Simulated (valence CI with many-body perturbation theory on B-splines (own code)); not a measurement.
## Ds⁷⁺: electric-dipole lines

Method: relativistic CI+MBPT: three valence electrons over a frozen Dirac-Fock core [Rn] 5f14, a basis of 9 s, 9 p, 10 d, 8 f, 5 g, 3 h, 1 i functions for each j, with the one-electron correlation potential Σ1 (screened to all orders), the two-electron term Σ2, the three-electron term Σ3, Breit, model QED; selected single and double excitations, second order for the rest, scaled by the run's own slope (own B-spline code, finite nucleus).

No measured spectrum was set against this ion. As an estimate, terms of the open shell hold to 2 to 4 % of their energy, and close levels can change places; different configurations can be misplaced against each other by 1,000 to 8,000 cm⁻¹. Core correlation moves these levels by up to 17000 cm⁻¹, and in measured spectra 5 to 20 % of such shifts remained as error; rates that hang on mixing are uncertain with them. The list stops below the first excitations out of the core. The start configuration was taken from a lighter ion of the sequence.

Lines 101 to 150 of 229 in falling wavelength, among levels below 278080 cm⁻¹, chosen from the strongest by gf and those to the six lowest levels. Wavelengths and rates use the calculated energies, so an error of 2000 cm⁻¹ moves a line at 63.98 nm by 1.3 % and its rate by three times that or more. Electric multipoles are in the length gauge, E1 and E2 with the static RPA response of the core. Weak lines are less certain than strong ones. Lines between different terms over intervals too small for the method are left out, as are lines whose strength nearly cancels. The highest levels of a list are the least certain.

Levels are named by their leading jj configuration (3d3/2^4 stands for four electrons in 3d with j = 3/2), which in mixed levels can hold well under half, so a name can repeat and another be missing. Letters in brackets count levels of one name in rising energy.

| λ vac (nm) | Upper | Lower | A (s⁻¹) | S (a.u.) with core polarisation | S without |
| --- | --- | --- | --- | --- | --- |
| 63.98 | (6d3/2^2 7p1/2) J=5/2 | (6d3/2^2 6d5/2) J=5/2 [a] | 3.79e+06 | 2.94e-03 | 4.09e-03 |
| 63.96 | (6d3/2^2 7p1/2) J=3/2 | (6d3/2^2 6d5/2) J=1/2 | 2.90e+07 | 1.50e-02 | 2.07e-02 |
| 63.96 | (6d3/2 6d5/2 7p1/2) J=5/2 [b] | (6d3/2 6d5/2^2) J=5/2 [a] | 9.65e+07 | 7.47e-02 | 1.05e-01 |
| 63.93 | (6d3/2 6d5/2 7p1/2) J=9/2 | (6d3/2 6d5/2^2) J=11/2 | 6.31e+07 | 8.13e-02 | 1.20e-01 |
| 62.68 | (6d3/2 6d5/2 7p1/2) J=7/2 [b] | (6d3/2 6d5/2^2) J=5/2 [a] | 3.31e+07 | 3.21e-02 | 4.28e-02 |
| 62.54 | (6d5/2^2 7p1/2) J=3/2 | (6d3/2^2 7s) J=5/2 | 7.10e+07 | 3.43e-02 | 4.82e-02 |
| 62.45 | (6d3/2^2 7p1/2) J=3/2 | (6d3/2^2 6d5/2) J=3/2 | 3.91e+07 | 1.88e-02 | 2.50e-02 |
| 62.31 | (6d3/2 6d5/2 7p1/2) J=3/2 [b] | (6d3/2 6d5/2^2) J=5/2 [a] | 2.57e+08 | 1.23e-01 | 1.76e-01 |
| 61.78 | (6d5/2^2 7p1/2) J=7/2 | (6d5/2^3) J=9/2 | 1.03e+08 | 9.61e-02 | 1.38e-01 |
| 61.47 | (6d3/2 6d5/2 7p1/2) J=5/2 [b] | (6d3/2 6d5/2^2) J=3/2 [a] | 5.58e+07 | 3.84e-02 | 5.46e-02 |
| 61.19 | (6d3/2 6d5/2 7p1/2) J=5/2 [a] | (6d3/2^2 6d5/2) J=5/2 [b] | 9.17e+07 | 6.22e-02 | 8.49e-02 |
| 60.41 | (6d3/2^2 7p1/2) J=3/2 | (6d3/2^2 6d5/2) J=5/2 [a] | 5.52e+05 | 2.40e-04 | 3.21e-04 |
| 60.11 | (6d5/2^2 7p1/2) J=1/2 | (6d3/2^2 7s) J=1/2 | 1.92e+08 | 4.12e-02 | 5.71e-02 |
| 59.96 | (6d3/2^2 7p3/2) J=3/2 | (6d3/2^2 7s) J=5/2 | 9.32e+08 | 3.97e-01 | 5.27e-01 |
| 59.86 | (6d5/2^2 7p1/2) J=5/2 | (6d3/2^2 7s) J=3/2 | 1.74e+08 | 1.11e-01 | 1.49e-01 |
| 59.51 | (6d3/2^2 7p3/2) J=5/2 | (6d3/2^2 7s) J=5/2 | 2.61e+09 | 1.63e+00 | 2.14e+00 |
| 59.12 | (6d3/2^2 7p1/2) J=1/2 | (6d3/2^2 6d5/2) J=1/2 | 9.70e+07 | 1.98e-02 | 2.67e-02 |
| 59.09 | (6d3/2^2 7p3/2) J=7/2 | (6d3/2^2 7s) J=5/2 | 6.53e+09 | 5.32e+00 | 6.98e+00 |
| 59.02 | (6d3/2 6d5/2 7p1/2) J=5/2 [b] | (6d3/2 6d5/2^2) J=7/2 [a] | 1.50e+08 | 9.15e-02 | 1.31e-01 |
| 58.80 | (6d5/2^2 7p1/2) J=3/2 | (6d3/2 6d5/2^2) J=3/2 [b] | 2.62e+08 | 1.05e-01 | 1.48e-01 |
| 58.48 | (6d5/2^2 7p1/2) J=5/2 | (6d3/2 6d5/2^2) J=3/2 [b] | 8.00e+07 | 4.74e-02 | 6.88e-02 |
| 57.82 | (6d3/2^2 7p1/2) J=1/2 | (6d3/2^2 6d5/2) J=3/2 | 1.06e+08 | 2.01e-02 | 2.97e-02 |
| 57.81 | (6d3/2^2 7p3/2) J=3/2 | (6d3/2^2 7s) J=3/2 | 5.12e+09 | 1.95e+00 | 2.58e+00 |
| 57.38 | (6d3/2^2 7p3/2) J=5/2 | (6d3/2^2 7s) J=3/2 | 3.50e+09 | 1.96e+00 | 2.57e+00 |
| 57.36 | (6d3/2 6d5/2 7p1/2) J=5/2 [b] | (6d3/2^2 6d5/2) J=5/2 [b] | 5.96e+08 | 3.33e-01 | 4.59e-01 |
| 57.27 | (6d5/2^2 7p1/2) J=1/2 | (6d5/2^3) J=3/2 | 9.82e+08 | 1.82e-01 | 2.66e-01 |
| 57.25 | (6d3/2^2 7p3/2) J=1/2 | (6d3/2^2 7s) J=3/2 | 6.14e+09 | 1.14e+00 | 1.50e+00 |
| 56.65 | (6d5/2^2 7p1/2) J=7/2 | (6d3/2 6d5/2^2) J=7/2 [b] | 6.07e+08 | 4.36e-01 | 6.26e-01 |
| 56.51 | (6d3/2^2 7p3/2) J=3/2 | (6d3/2 6d5/2^2) J=3/2 [b] | 7.65e+07 | 2.73e-02 | 3.46e-02 |
| 56.33 | (6d3/2 6d5/2 7p1/2) J=7/2 [b] | (6d3/2^2 6d5/2) J=5/2 [b] | 1.79e+09 | 1.26e+00 | 1.73e+00 |
| 56.11 | (6d3/2^2 7p3/2) J=5/2 | (6d3/2 6d5/2^2) J=3/2 [b] | 5.90e+07 | 3.09e-02 | 4.38e-02 |
| 56.03 | (6d3/2 6d5/2 7p1/2) J=3/2 [b] | (6d3/2^2 6d5/2) J=5/2 [b] | 2.13e+09 | 7.40e-01 | 1.02e+00 |
| 55.98 | (6d3/2^2 7p3/2) J=1/2 | (6d3/2 6d5/2^2) J=3/2 [b] | 2.41e+08 | 4.18e-02 | 5.44e-02 |
| 55.88 | (6d5/2^2 7p1/2) J=9/2 | (6d3/2 6d5/2^2) J=7/2 [b] | 6.81e+07 | 5.86e-02 | 7.52e-02 |
| 55.86 | (6d3/2^2 7p1/2) J=5/2 | (6d3/2^3) J=3/2 | 1.27e+09 | 6.57e-01 | 9.19e-01 |
| 55.83 | (6d3/2 6d5/2 7p1/2) J=7/2 [a] | (6d3/2^2 6d5/2) J=9/2 | 1.34e+09 | 9.24e-01 | 1.31e+00 |
| 55.66 | (6d5/2^2 7p1/2) J=7/2 | (6d3/2 6d5/2^2) J=5/2 [b] | 4.69e+07 | 3.19e-02 | 4.32e-02 |
| 55.35 | (6d3/2 6d5/2 7p1/2) J=7/2 [a] | (6d3/2^2 6d5/2) J=7/2 | 8.46e+08 | 5.66e-01 | 8.00e-01 |
| 55.07 | (6d3/2 6d5/2 7p1/2) J=5/2 [a] | (6d3/2^2 6d5/2) J=7/2 | 3.81e+07 | 1.89e-02 | 2.74e-02 |
| 54.87 | (6d5/2^2 7p1/2) J=5/2 | (6d3/2 6d5/2^2) J=7/2 [b] | 2.62e+09 | 1.28e+00 | 1.82e+00 |
| 54.86 | (6d5/2^2 7p1/2) J=7/2 | (6d3/2 6d5/2^2) J=5/2 [a] | 2.01e+09 | 1.31e+00 | 1.81e+00 |
| 54.25 | (6d3/2 6d5/2 7p1/2) J=5/2 [a] | (6d3/2^2 6d5/2) J=3/2 | 2.29e+09 | 1.08e+00 | 1.52e+00 |
| 54.22 | (6d5/2^2 7p1/2) J=3/2 | (6d3/2 6d5/2^2) J=5/2 [b] | 2.42e+09 | 7.61e-01 | 1.07e+00 |
| 53.95 | (6d5/2^2 7p1/2) J=5/2 | (6d3/2 6d5/2^2) J=5/2 [b] | 9.78e+08 | 4.55e-01 | 6.34e-01 |
| 53.87 | (6d5/2^2 7p1/2) J=9/2 | (6d3/2 6d5/2^2) J=11/2 | 3.61e+09 | 2.78e+00 | 3.94e+00 |
| 53.51 | (6d3/2 6d5/2 7p1/2) J=3/2 [a] | (6d3/2^2 6d5/2) J=1/2 | 2.75e+09 | 8.31e-01 | 1.17e+00 |
| 53.47 | (6d5/2^2 7p1/2) J=3/2 | (6d3/2 6d5/2^2) J=5/2 [a] | 1.23e+08 | 3.71e-02 | 5.61e-02 |
| 53.22 | (6d3/2 7s 7p1/2) J=3/2 | (6d3/2^2 7s) J=3/2 | 5.66e+09 | 1.69e+00 | 2.38e+00 |
| 53.12 | (6d3/2^2 7p1/2) J=3/2 | (6d3/2^3) J=3/2 | 7.28e+09 | 2.15e+00 | 2.97e+00 |
| 52.96 | (6d3/2 6d5/2 7p1/2) J=7/2 [a] | (6d3/2^2 6d5/2) J=5/2 [a] | 1.14e+09 | 6.70e-01 | 9.32e-01 |

The run behind this needed 3 min (wall time) on one thread of Intel Xeon at 2.3 GHz. The host was shared, so the time is rough.
